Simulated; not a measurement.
Fm13+, 87 electrons, occupied as [Hg] 5f5 6p2.

Calculated with a radial shooting solver on a logarithmic mesh with Libxc functionals: Dirac Kohn-Sham, PBE, spin-unpolarised, spherical densities, finite nucleus; open shells fill j = l - 1/2 first; Fermi nuclear charge, rms radius 5.89 fm (estimated from 0.836 A^(1/3) + 0.57 fm).

Energy parts (eV):
part                       energy
total                  -947874.89
kinetic                1220440.60
electron-nucleus      -2481224.12
Hartree                 327906.65
exchange-correlation    -14998.02

Orbitals (lengths in bohr, moments of r in powers of bohr; <r^-3> diverges for s and p1/2; r(max) is where P^2 peaks; r(90%) holds 90 % of the orbital's charge):
\begin{tabular}{lrrrrrr}
orbital & occ. & eigenvalue (eV) & r(90%) & <r^4> & r(max) & <r^-3> \\ \hline
1s1/2 & 2 & -142379.8 & 0.0225 & 1.242e-07 & 0.006922 & - \\
2s1/2 & 2 & -27669.83 & 0.0789 & 0.00001609 & 0.04254 & - \\
2p1/2 & 2 & -26809.60 & 0.0677 & 8.905e-06 & 0.02952 & - \\
2p3/2 & 4 & -20963.80 & 0.0828 & 0.00001968 & 0.03955 & 48050 \\
3s1/2 & 2 & -7346.484 & 0.192 & 0.0005711 & 0.1207 & - \\
3p1/2 & 2 & -6943.416 & 0.184 & 0.0004748 & 0.1110 & - \\
3p3/2 & 4 & -5567.229 & 0.212 & 0.0008434 & 0.1307 & 12370 \\
3d3/2 & 4 & -4931.747 & 0.188 & 0.0005219 & 0.09984 & 2220 \\
3d5/2 & 6 & -4667.338 & 0.196 & 0.0006111 & 0.1049 & 1619 \\
4s1/2 & 2 & -2135.555 & 0.400 & 0.01110 & 0.2675 & - \\
4p1/2 & 2 & -1947.245 & 0.400 & 0.01102 & 0.2625 & - \\
4p3/2 & 4 & -1573.064 & 0.454 & 0.01831 & 0.2997 & 3426 \\
4d3/2 & 4 & -1275.446 & 0.455 & 0.01826 & 0.2862 & 588.0 \\
4d5/2 & 6 & -1208.948 & 0.471 & 0.02086 & 0.2965 & 416.0 \\
4f5/2 & 6 & -817.1527 & 0.463 & 0.01928 & 0.2472 & 108.1 \\
4f7/2 & 8 & -798.6414 & 0.470 & 0.02052 & 0.2516 & 99.93 \\
5s1/2 & 2 & -671.8999 & 0.794 & 0.1756 & 0.5430 & - \\
5p1/2 & 2 & -593.4167 & 0.822 & 0.2000 & 0.5533 & - \\
5p3/2 & 4 & -494.2434 & 0.928 & 0.3257 & 0.6255 & 909.9 \\
5d3/2 & 4 & -377.6390 & 1.02 & 0.4593 & 0.6584 & 138.1 \\
5d5/2 & 6 & -362.2752 & 1.05 & 0.5214 & 0.6800 & 96.74 \\
5f5/2 & 5 & -227.6744 & 1.28 & 1.137 & 0.7643 & 18.10 \\
5f7/2 & 0 & -224.6559 & 1.30 & 1.201 & 0.7759 & 16.67 \\
6s1/2 & 2 & -267.4304 & 1.54 & 2.497 & 1.072 & - \\
6p1/2 & 2 & -238.4219 & 1.63 & 3.138 & 1.126 & - \\
6p3/2 & 0 & -212.1197 & 1.81 & 4.758 & 1.261 & 246.6 \\
\end{tabular}

The highest occupied level is 5f5/2 at -227.67 eV. The electron density at the nucleus is 1.218e+07 e/bohr^3.

Run time: the run behind this took 0.2 s (wall time) on one thread (processor not recorded).
